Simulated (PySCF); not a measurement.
Ligand exchange on a metal centre used in film growth or etching (Zn F-OH). Isolated molecules, 0 K electronic values unless said otherwise. One relaxed conformer stands for each flexible species; it need not be the lowest.

The charge on the central atom (meta-Löwdin) from two functionals at the same geometries (TPSS-D3(BJ)/def2-SVP), both in PySCF: PBE-D3(BJ)/def2-TZVP and TPSSh-D3(BJ)/def2-TZVP. 

```
species                              PBE-D3(BJ)/def2-TZVP (e)
-----------------------------------  ------------------------
0 of 2 F replaced by OH ([Zn(F)2])                       1.37
1 of 2 F replaced by OH                                  1.30
2 of 2 F replaced by OH ([Zn(OH)2])                      1.23
```

Q: What does TPSSh-D3(BJ)/def2-TZVP give for each?

A: 
- 0 of 2 F replaced by OH ([Zn(F)2]): 1.42
- 1 of 2 F replaced by OH: 1.35
- 2 of 2 F replaced by OH ([Zn(OH)2]): 1.28
Over these rows, drawn at random from the members with no instability flagged (it was tested for open shells, ions and some series alone), PBE minus TPSSh-D3(BJ): mean -0.05 e, from -0.05 e to -0.05 e.
